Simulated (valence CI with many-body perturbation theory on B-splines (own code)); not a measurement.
Og¹³⁺: E2, M1 decay

Computed by valence CI with perturbative core correlation (CI+MBPT): five valence electrons over a frozen Dirac-Fock core [Rn] 5f14, radial functions for each j: 7 s, 7 p, 8 d, 6 f, 4 g, 1 h, with the one-electron correlation potential Σ1 (screened to all orders), the two-electron term Σ2, the three-electron term Σ3, Breit, model QED; selected single and double excitations, second order for the rest, scaled by the run's own slope (own B-spline code, finite nucleus).

No measured spectrum was set against this ion. As an estimate, terms of the open shell hold to 2 to 4 % of their energy, and close levels can change places. Among the levels kept, up to 1300 cm⁻¹ of a level comes from second order outside the variational space, and about a tenth of that is noise between levels of different J, which matters for small intervals. Excitations out of the core, of the other parity, are not computed and may begin above about 49.9 eV (a cautious bound); beyond it only levels of the ground parity were kept, without lifetimes. The start configuration was taken from a lighter ion of the sequence.

Lines 51 to 100 of 120 in falling wavelength, among levels below 402680 cm⁻¹, chosen from the decays that carry over 1 % of a level's rate. Wavelengths and rates use the calculated energies, so an error of 3000 cm⁻¹ moves a line at 1457 Å by 4.4 % and its rate by three times that or more. Electric multipoles are in the length gauge, E1 and E2 with the static RPA response of the core. S is in atomic units (e²a₀⁴ for E2 and M2, e²a₀⁶ for E3), for M1 in squared Bohr magnetons. Weak lines are less certain than strong ones. Lines between different terms over intervals too small for the method are left out, as are lines whose strength nearly cancels.

Levels are named by their leading jj configuration (3d3/2^4 stands for four electrons in 3d with j = 3/2), which in mixed levels can hold well under half, so a name can repeat and another be missing. Letters in brackets count levels of one name in rising energy.

| λ vac (Å) | Upper | Lower | Type | A (s⁻¹) | S (a.u.) |
| --- | --- | --- | --- | --- | --- |
| 1457 | (6d3/2^3 6d5/2^2) J=7/2 [a] | (6d3/2^4 6d5/2) J=5/2 | M1 | 2.95e+03 | 2.71e+00 |
| 1436 | (6d3/2^2 6d5/2^3) J=3/2 [b] | (6d3/2^3 6d5/2^2) J=7/2 [b] | E2 | 5.04e+01 | 1.10e+00 |
| 1426 | (6d3/2^3 6d5/2^2) J=3/2 [a] | (6d3/2^4 6d5/2) J=5/2 | M1 | 6.66e+03 | 2.86e+00 |
| 1423 | (6d3/2 6d5/2^4) J=7/2 [a] | (6d3/2^2 6d5/2^3) J=5/2 [b] | M1 | 2.39e+03 | 2.05e+00 |
| 1419 | (6d3/2^2 6d5/2^3) J=13/2 | (6d3/2^3 6d5/2^2) J=11/2 | M1 | 1.01e+03 | 1.50e+00 |
| 1405 | (6d3/2 6d5/2^4) J=5/2 [a] | (6d3/2^2 6d5/2^3) J=7/2 [a] | M1 | 3.06e+03 | 1.89e+00 |
| 1386 | (6d3/2 6d5/2^4) J=3/2 [a] | (6d3/2^2 6d5/2^3) J=5/2 [b] | M1 | 2.04e+03 | 8.05e-01 |
| 1385 | (6d3/2^2 6d5/2^3) J=3/2 [a] | (6d3/2^3 6d5/2^2) J=3/2 [a] | M1 | 5.80e+03 | 2.29e+00 |
| 1374 | (6d3/2 6d5/2^4) J=3/2 [a] | (6d3/2^2 6d5/2^3) J=3/2 [a] | M1 | 7.02e+03 | 2.70e+00 |
| 1373 | (6d3/2^2 6d5/2^3) J=5/2 [b] | (6d3/2^3 6d5/2^2) J=3/2 [a] | M1 | 1.01e+03 | 5.80e-01 |
| 1371 | (6d3/2^2 6d5/2^3) J=7/2 [b] | (6d3/2^3 6d5/2^2) J=5/2 [b] | M1 | 8.50e+01 | 6.50e-02 |
| 1366 | (6d3/2^2 6d5/2^3) J=3/2 [b] | (6d3/2^3 6d5/2^2) J=1/2 | M1 | 6.18e+02 | 2.33e-01 |
| 1346 | (6d3/2^2 6d5/2^3) J=5/2 [b] | (6d3/2^3 6d5/2^2) J=7/2 [a] | M1 | 2.18e+03 | 1.18e+00 |
| 1340 | (6d3/2^2 6d5/2^3) J=5/2 [c] | (6d3/2^3 6d5/2^2) J=5/2 [b] | M1 | 2.34e+02 | 1.25e-01 |
| 1334 | (6d3/2^2 6d5/2^3) J=9/2 [b] | (6d3/2^3 6d5/2^2) J=9/2 | M1 | 5.03e+03 | 4.43e+00 |
| 1326 | (6d3/2^2 6d5/2^3) J=7/2 [b] | (6d3/2^3 6d5/2^2) J=9/2 | M1 | 1.56e+03 | 1.08e+00 |
| 1316 | (6d3/2^2 6d5/2^3) J=3/2 [b] | (6d3/2^3 6d5/2^2) J=5/2 [b] | M1 | 1.41e+03 | 4.78e-01 |
| 1305 | (6d3/2 6d5/2^4) J=3/2 [a] | (6d3/2^2 6d5/2^3) J=1/2 [a] | M1 | 5.62e+03 | 1.85e+00 |
| 1303 | (6d3/2 6d5/2^4) J=7/2 [a] | (6d3/2^2 6d5/2^3) J=9/2 [a] | M1 | 4.96e+03 | 3.26e+00 |
| 1301 | (6d3/2^2 6d5/2^3) J=7/2 [c] | (6d3/2^3 6d5/2^2) J=7/2 [b] | M1 | 2.05e+03 | 1.34e+00 |
| 1300 | (6d3/2^3 6d5/2^2) J=9/2 | (6d3/2^4 6d5/2) J=5/2 | E2 | 1.30e+01 | 4.29e-01 |
| 1282 | (6d3/2^2 6d5/2^3) J=7/2 [a] | (6d3/2^3 6d5/2^2) J=5/2 [a] | M1 | 1.72e+03 | 1.07e+00 |
| 1270 | (6d3/2^2 6d5/2^3) J=1/2 [b] | (6d3/2^3 6d5/2^2) J=1/2 | M1 | 2.93e+03 | 4.45e-01 |
| 1263 | (6d3/2^2 6d5/2^3) J=9/2 [b] | (6d3/2^3 6d5/2^2) J=11/2 | M1 | 1.62e+03 | 1.21e+00 |
| 1258 | (6d3/2^3 6d5/2^2) J=5/2 [b] | (6d3/2^4 6d5/2) J=5/2 | M1 | 1.10e+02 | 4.88e-02 |
| 1258 | (6d3/2^3 6d5/2^2) J=5/2 [b] | (6d3/2^4 6d5/2) J=5/2 | E2 | 6.51e+01 | 1.10e+00 |
| 1237 | (6d3/2 6d5/2^4) J=7/2 [a] | (6d3/2^2 6d5/2^3) J=7/2 [a] | M1 | 4.21e+03 | 2.36e+00 |
| 1236 | (6d3/2 6d5/2^4) J=5/2 [a] | (6d3/2^2 6d5/2^3) J=5/2 [a] | M1 | 1.61e+04 | 6.77e+00 |
| 1231 | (6d3/2 6d5/2^4) J=11/2 | (6d3/2^2 6d5/2^3) J=9/2 [a] | M1 | 2.17e+03 | 1.80e+00 |
| 1216 | (6d3/2 6d5/2^4) J=11/2 | (6d3/2^2 6d5/2^3) J=11/2 | M1 | 6.94e+03 | 5.55e+00 |
| 1216 | (6d3/2^3 6d5/2^2) J=1/2 | (6d3/2^4 6d5/2) J=5/2 | E2 | 6.01e+00 | 2.86e-02 |
| 1202 | (6d3/2^2 6d5/2^3) J=7/2 [c] | (6d3/2^3 6d5/2^2) J=5/2 [b] | M1 | 9.67e+02 | 4.97e-01 |
| 1202 | (6d3/2^2 6d5/2^3) J=3/2 [c] | (6d3/2^3 6d5/2^2) J=3/2 [b] | M1 | 1.15e+03 | 2.95e-01 |
| 1201 | (6d3/2^2 6d5/2^3) J=9/2 [b] | (6d3/2^3 6d5/2^2) J=7/2 [a] | M1 | 1.55e+03 | 9.97e-01 |
| 1194 | (6d3/2^2 6d5/2^3) J=7/2 [b] | (6d3/2^3 6d5/2^2) J=7/2 [a] | M1 | 8.46e+01 | 4.27e-02 |
| 1191 | (6d3/2^2 6d5/2^3) J=5/2 [c] | (6d3/2^3 6d5/2^2) J=3/2 [a] | M1 | 1.32e+03 | 4.97e-01 |
| 1172 | (6d3/2^2 6d5/2^3) J=3/2 [b] | (6d3/2^3 6d5/2^2) J=3/2 [a] | M1 | 1.40e+03 | 3.34e-01 |
| 1170 | (6d3/2^2 6d5/2^3) J=5/2 [c] | (6d3/2^3 6d5/2^2) J=7/2 [a] | M1 | 3.44e+03 | 1.23e+00 |
| 1166 | (6d3/2^2 6d5/2^3) J=7/2 [c] | (6d3/2^3 6d5/2^2) J=9/2 | M1 | 1.68e+03 | 7.90e-01 |
| 1165 | (6d3/2^3 6d5/2^2) J=7/2 [b] | (6d3/2^4 6d5/2) J=5/2 | M1 | 1.07e+02 | 5.04e-02 |
| 1154 | (6d3/2^2 6d5/2^3) J=9/2 [c] | (6d3/2^3 6d5/2^2) J=7/2 [b] | M1 | 1.95e+03 | 1.11e+00 |
| 1139 | (6d3/2^2 6d5/2^3) J=5/2 [d] | (6d3/2^3 6d5/2^2) J=3/2 [b] | M1 | 1.85e+03 | 6.10e-01 |
| 1136 | (6d3/2^2 6d5/2^3) J=3/2 [a] | (6d3/2^3 6d5/2^2) J=5/2 [a] | M1 | 3.95e+03 | 8.59e-01 |
| 1104 | (6d3/2 6d5/2^4) J=7/2 [a] | (6d3/2^2 6d5/2^3) J=5/2 [a] | M1 | 6.58e+02 | 2.63e-01 |
| 1100 | (6d3/2^2 6d5/2^3) J=1/2 [b] | (6d3/2^3 6d5/2^2) J=3/2 [a] | M1 | 3.88e+03 | 3.83e-01 |
| 1081 | (6d3/2 6d5/2^4) J=3/2 [a] | (6d3/2^2 6d5/2^3) J=5/2 [a] | M1 | 1.55e+03 | 2.91e-01 |
| 1047 | (6d3/2^2 6d5/2^3) J=9/2 [c] | (6d3/2^3 6d5/2^2) J=9/2 | E2 | 5.91e+01 | 6.63e-01 |
| 1020 | (6d3/2^2 6d5/2^3) J=7/2 [b] | (6d3/2^3 6d5/2^2) J=5/2 [a] | M1 | 3.83e+01 | 1.20e-02 |
| 1003 | (6d3/2^2 6d5/2^3) J=9/2 [c] | (6d3/2^3 6d5/2^2) J=11/2 | M1 | 5.04e+02 | 1.88e-01 |
| 994.3 | (6d3/2^2 6d5/2^3) J=3/2 [c] | (6d3/2^3 6d5/2^2) J=7/2 [b] | E2 | 1.57e+02 | 5.46e-01 |

The calculation behind this took 25 min of wall time on one thread of Intel Xeon at 2.3 GHz. The host was shared, so the time is rough.
